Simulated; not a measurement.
Nudged elastic band run: ClH$_{3}$MgO$_{3}$

Input:

```yaml
crystal:
  periodic: [false, false, false]
  atoms:
    - { symbol: Mg, position_ang: [-0.769975, -0.028403, -0.826736] }
    - { symbol: O, position_ang: [1.050043, -0.309824, -0.902801] }
    - { symbol: Cl, position_ang: [-2.797864, 0.088636, -1.831726] }
    - { symbol: H, position_ang: [1.265885, -0.101067, 0.485706] }
    - { symbol: O, position_ang: [0.944306, 0.122175, 1.494454] }
    - { symbol: O, position_ang: [-0.517336, 0.272357, 1.120112] }
    - { symbol: H, position_ang: [1.766979, -0.517555, -1.505046] }
    - { symbol: H, position_ang: [-0.942038, 0.47358, 1.966036] }
magnetization:
  spin_polarized: true
basis:
  gaussian: { orbitals: "6-31G" }
hamiltonian:
  xc: pbe0
  dispersion: d4
neb:
  order_check: false
  images: 5
  f_tol: 0.05
  max_iterations: 60
  final_atoms:
    - { symbol: Mg, position_ang: [-0.71647331, 0.23799483, -0.51119999] }
    - { symbol: O, position_ang: [1.11481127, -0.40654696, -0.87313964] }
    - { symbol: Cl, position_ang: [-2.47617112, 0.29615714, -1.94187843] }
    - { symbol: H, position_ang: [1.48624169, 0.0034814, -0.04804067] }
    - { symbol: O, position_ang: [0.31177733, 1.02834928, 1.01227821] }
    - { symbol: O, position_ang: [-0.52102801, -0.22684271, 1.44945272] }
    - { symbol: H, position_ang: [1.69469769, -0.97145202, -1.39448521] }
    - { symbol: H, position_ang: [-0.89385554, 0.03875804, 2.30701201] }
  initial_path:
    images:
      - { positions_ang: [[-0.769975, -0.028403, -0.826736], [1.050043, -0.309824, -0.902801], [-2.797864, 0.088636, -1.831726], [1.265885, -0.101067, 0.485706], [0.944306, 0.122175, 1.494454], [-0.517336, 0.272357, 1.120112], [1.766979, -0.517555, -1.505046], [-0.942038, 0.47358, 1.966036]] }
      - { positions_ang: [[-0.89171378, -0.10001058, -0.71214012], [1.09660514, -0.49331078, -0.83894018], [-2.59902621, 0.2006379, -1.94914799], [1.18935736, -0.04527623, 0.37445216], [0.78420771, 0.39059968, 1.29760482], [-0.54544092, 0.2122683, 1.21915592], [1.71634792, -0.48586082, -1.4867263], [-0.75033722, 0.32085153, 2.09574069]] }
      - { positions_ang: [[-1.01345256, -0.17161817, -0.59754424], [1.14316727, -0.67679756, -0.77507937], [-2.40018842, 0.31263979, -2.06656997], [1.11282973, 0.01051455, 0.26319832], [0.62410942, 0.65902436, 1.10075564], [-0.57354584, 0.1521796, 1.31819984], [1.66571685, -0.45416664, -1.4684066], [-0.55863644, 0.16812307, 2.22544538]] }
      - { positions_ang: [[-1.13519134, -0.24322575, -0.48294836], [1.18972941, -0.86028435, -0.71121855], [-2.20135064, 0.42464169, -2.18399196], [1.03630209, 0.06630532, 0.15194448], [0.46401112, 0.92744904, 0.90390646], [-0.60165076, 0.09209091, 1.41724376], [1.61508577, -0.42247246, -1.4500869], [-0.36693566, 0.0153946, 2.35515007]] }
      - { positions_ang: [[-0.99561866, -0.08281889, -0.49236557], [1.16475669, -0.70903855, -0.76519225], [-2.29295747, 0.38181351, -2.10328745], [1.18628196, 0.04536401, 0.08528277], [0.41326653, 0.96108246, 0.94003037], [-0.57477651, -0.0142203, 1.42798008], [1.64162308, -0.60546564, -1.431553], [-0.54257562, 0.02318241, 2.33910405]] }
      - { positions_ang: [[-0.85604599, 0.07758797, -0.50178278], [1.13978398, -0.55779276, -0.81916594], [-2.38456429, 0.33898532, -2.02258294], [1.33626183, 0.02442271, 0.01862105], [0.36252193, 0.99471587, 0.97615429], [-0.54790226, -0.1205315, 1.4387164], [1.66816038, -0.78845883, -1.41301911], [-0.71821558, 0.03097022, 2.32305803]] }
      - { positions_ang: [[-0.71647331, 0.23799483, -0.51119999], [1.11481127, -0.40654696, -0.87313964], [-2.47617112, 0.29615714, -1.94187843], [1.48624169, 0.0034814, -0.04804067], [0.31177733, 1.02834928, 1.01227821], [-0.52102801, -0.22684271, 1.44945272], [1.69469769, -0.97145202, -1.39448521], [-0.89385554, 0.03875804, 2.30701201]] }
```

Run as:

```bash
$ dft run input.yaml --threads 2 --pin off --max-ram 3072MiB --backend cpu --events-out ev --progress --plain --runs-dir out
```

Output, in part (warnings, iteration lines, the closing report on the highest movable image, with atoms numbered from 0):

```
NEB end point (image 0): max|allowed force component| = 1.592e-2 eV/Å (the criterion of neb.relax_end_points is 1.000e-2)
NEB end point (image 6): max|allowed force component| = 1.587e-2 eV/Å (the criterion of neb.relax_end_points is 1.000e-2)
NEB iter   1: max|band force component| = 1.117e1 eV/Å  barrier→ = 2.1389 eV  barrier← = 2.2557 eV  Δτ_max = 0.1916 Å  (210 SCF iters)
NEB iter   2: max|band force component| = 3.019e0 eV/Å  barrier→ = 0.5713 eV  barrier← = 0.6881 eV  Δτ_max = 0.2000 Å  (173 SCF iters)
NEB iter   3: max|band force component| = 3.805e0 eV/Å  barrier→ = 0.5023 eV  barrier← = 0.6191 eV  Δτ_max = 0.0996 Å  (189 SCF iters)
NEB iter   4: max|band force component| = 6.068e-1 eV/Å  barrier→ = 0.2713 eV  barrier← = 0.3881 eV  Δτ_max = 0.0935 Å  (184 SCF iters)
NEB iter   5: max|band force component| = 3.922e-1 eV/Å  barrier→ = 0.2200 eV  barrier← = 0.3367 eV  CI = image 3  Δτ_max = 0.1715 Å  (183 SCF iters)
NEB iter   6: max|band force component| = 2.827e-1 eV/Å  barrier→ = 0.1882 eV  barrier← = 0.3050 eV  CI = image 3  Δτ_max = 0.1254 Å  (179 SCF iters)
NEB iter   7: max|band force component| = 4.969e-1 eV/Å  barrier→ = 0.1789 eV  barrier← = 0.2956 eV  CI = image 3  Δτ_max = 0.0642 Å  (182 SCF iters)
NEB iter   8: max|band force component| = 3.771e-1 eV/Å  barrier→ = 0.1742 eV  barrier← = 0.2910 eV  CI = image 3  Δτ_max = 0.0306 Å  (183 SCF iters)
NEB iter   9: max|band force component| = 4.770e-1 eV/Å  barrier→ = 0.1727 eV  barrier← = 0.2895 eV  CI = image 3  Δτ_max = 0.0153 Å  (174 SCF iters)
NEB iter  10: max|band force component| = 2.966e-1 eV/Å  barrier→ = 0.1692 eV  barrier← = 0.2859 eV  CI = image 3  Δτ_max = 0.0153 Å  (185 SCF iters)
NEB iter  11: max|band force component| = 1.248e-1 eV/Å  barrier→ = 0.1657 eV  barrier← = 0.2824 eV  CI = image 3  Δτ_max = 0.0231 Å  (170 SCF iters)
NEB iter  12: max|band force component| = 5.961e-2 eV/Å  barrier→ = 0.1625 eV  barrier← = 0.2793 eV  CI = image 3  Δτ_max = 0.0199 Å  (170 SCF iters)
NEB iter  13: max|band force component| = 5.159e-2 eV/Å  barrier→ = 0.1607 eV  barrier← = 0.2775 eV  CI = image 3  Δτ_max = 0.0176 Å  (174 SCF iters)
NEB iter  14: max|band force component| = 3.815e-2 eV/Å  barrier→ = 0.1593 eV  barrier← = 0.2761 eV  CI = image 3  Δτ_max = 0.0147 Å  (171 SCF iters)
NEB iter  15: max|band force component| = 3.170e-2 eV/Å  barrier→ = 0.1583 eV  barrier← = 0.2751 eV  CI = image 3  Δτ_max = 0.0136 Å  (37 SCF iters)
NEB iter  16: max|band force component| = 4.925e-2 eV/Å  barrier→ = 0.1577 eV  barrier← = 0.2745 eV  CI = image 3  Δτ_max = 0.0123 Å  (37 SCF iters)
NEB iter  17: max|band force component| = 6.877e-2 eV/Å  barrier→ = 0.1574 eV  barrier← = 0.2742 eV  CI = image 3  Δτ_max = 0.0307 Å  (38 SCF iters)
NEB iter  18: max|band force component| = 1.339e-1 eV/Å  barrier→ = 0.1573 eV  barrier← = 0.2741 eV  CI = image 3  Δτ_max = 0.0153 Å  (178 SCF iters)
NEB iter  19: max|band force component| = 2.644e-1 eV/Å  barrier→ = 0.1572 eV  barrier← = 0.2740 eV  CI = image 3  Δτ_max = 0.0077 Å  (166 SCF iters)
NEB iter  20: max|band force component| = 8.785e-2 eV/Å  barrier→ = 0.1572 eV  barrier← = 0.2739 eV  CI = image 3  Δτ_max = 0.0048 Å  (151 SCF iters)
NEB iter  21: max|band force component| = 3.549e-2 eV/Å  barrier→ = 0.1571 eV  barrier← = 0.2739 eV  CI = image 3  Δτ_max = 0.0000 Å  (302 SCF iters)
Total energy: -24141.90654973 eV, -887.1987017305 hartree
Atom 0 at    -0.738923    -0.023995    -0.704575 Å, force     0.001078    -0.000806    -0.000072 eV/Å
Atom 1 at     1.088632    -0.414825    -0.858240 Å, force    -0.001468     0.000393     0.001888 eV/Å
Atom 2 at    -2.667852     0.297425    -1.844185 Å, force    -0.000049    -0.000095    -0.000075 eV/Å
Atom 3 at     1.223289     0.167154     0.247922 Å, force     0.001791    -0.000815    -0.003713 eV/Å
Atom 4 at     0.688810     0.819950     1.095377 Å, force     0.001170     0.000855     0.002061 eV/Å
Atom 5 at    -0.515329    -0.118749     1.274595 Å, force    -0.000030    -0.001252    -0.001244 eV/Å
Atom 6 at     1.782862    -0.844626    -1.360260 Å, force    -0.001163     0.000989     0.000820 eV/Å
Atom 7 at    -0.861489     0.117567     2.149364 Å, force    -0.001329     0.000731     0.000335 eV/Å
Dipole moment:     0.669333    -0.347586     0.501367 e Å
```

The run converged. The band force fell under the threshold earlier too, but the program's further tests of the path sent the band on. A vibrational analysis at the climbing image gives one clearly imaginary mode, 254i cm⁻¹: a first-order saddle point. The orbitals stay closed-shell, which can raise the energy where a bond breaks towards radicals; this wasn't checked here. Limits of this set-up: no polarisation functions.

Final band (atoms are numbered from 1 in the order of the input):

```
image  path coordinate (Å)  energy (eV)  H4–O5 (Å)  Mg1–O5 (Å)  O2–H4 (Å)
    0                 0.00        0.000       1.08        2.89       1.42
    1                 0.42        0.021       1.08        2.86       1.41
    2                 0.85        0.083       1.10        2.74       1.39
    3                 1.27        0.157       1.20        2.45       1.26
    4                 1.56        0.063       1.41        2.24       1.10
    5                 1.85       -0.087       1.65        2.06       1.02
    6                 2.14       -0.117       1.89        2.00       0.99
```

The run took 6.7 min on 2 threads of Intel(R) Xeon(R) Platinum 8259CL CPU @ 2.50GHz (Skylake/Cascade Lake), on a shared host, peak memory 0.22 GiB.
